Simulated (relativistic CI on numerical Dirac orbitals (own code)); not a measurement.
# What each ingredient does to the levels of Th¹⁸⁺

Base calculation: Dirac-Coulomb-Breit CI, KLI orbitals optimised for each configuration, model QED (radiative potential, 1s self-energy scaled to tabulated hydrogen-like ionisation energies), unscaled Slater integrals.

Configurations in the expansion (outside the closed core [Kr] 4d10 4f14): 5s2 5p6 5d4, 5s2 5p6 5d3 5f, 5s2 5p5 5d5, 5s2 5p6 5d3 6s, 5s2 5p6 5d3 5g, 5s 5p6 5d5, 5s2 5p6 5d3 6p, 5s2 5p6 5d2 5f 6s, 5s2 5p6 5d2 6s 6p, 5s2 5p6 5d3 6d, 5s 5p6 5d4 5f, 5s2 5p6 5d2 6s2, 5s2 5p6 5d 5f 6s2, 5s2 5p6 5d 5g 6s2, 5s2 5p6 5d 6s2 6p, 5p6 5d6, 5p5 5d7. Double excitations out of closed p, d and f shells are left out; levels of such configurations are missing from the list, as are those of other unlisted configurations, and high levels can miss mixing partners.

Variants: (1) P86 correlation estimate; (2) QED terms removed; (3) only the first configuration. Shifts of the energy above 5s2 5p6 5d4 3P_0, in cm⁻¹, for the lowest level and the first level of each name with at least 55 % of one term (blank where a level changes its place among those of its configuration and J or its character, or is not in the variant):

| Level | Base | Δ(1) | Δ(2) | Δ(3) |
| --- | --- | --- | --- | --- |
| 5s2 5p6 5d4 3P_0 | 0 | 0 | 0 | 0 |
| 5s2 5p6 5d4 5D_1 | 51448 | -1 | -156 | -444 |
| 5s2 5p6 5d4 5D_0 | 119818 | 0 | -303 | +79 |
| 5s2 5p6 5d4 3H_5 | 137638 | +5 | -307 | +3 |
| 5s2 5p6 5d4 3G_4 | 151322 | +7 | -309 | +929 |
| 5s2 5p6 5d4 3D_1 | 206286 | +5 | -450 | +1121 |
| 5s2 5p6 5d4 3G_5 | 208415 | +6 | -463 | +412 |
| 5s2 5p6 5d4 1S_0 | 246517 | +14 | -402 | +3524 |
| 5s2 5p6 5d4 1D_2 | 258836 | +16 | -463 | +2459 |
| 5s2 5p6 5d3 6s 5F_1 | 811402 | +8140 | -2186 |  |
| 5s2 5p6 5d3 6s 5F_3 | 866917 | +8141 | -2338 |  |

At this charge energies of transitions that change n are usually good to better than 1 %, and those within a shell (Δn = 0) to a few per cent. Terms inside the open d or f shell come out 10 to 20 % too wide with unscaled integrals.

Ionisation energy from the two ground configurations alone: base 424.226 eV; P86 correlation estimate 425.999 eV. The NIST ASD value (theoretical) is 424 eV.

LS names give the leading component of a level, which can be under half, so a name can repeat, a term be missing and a line seem to break the LS rules.

Time and hardware: 4 timed runs behind this took 0.16 to 3.8 s of wall time each, on one thread of Arm Neoverse N1. The hosts were shared with other jobs, which can slow a run.
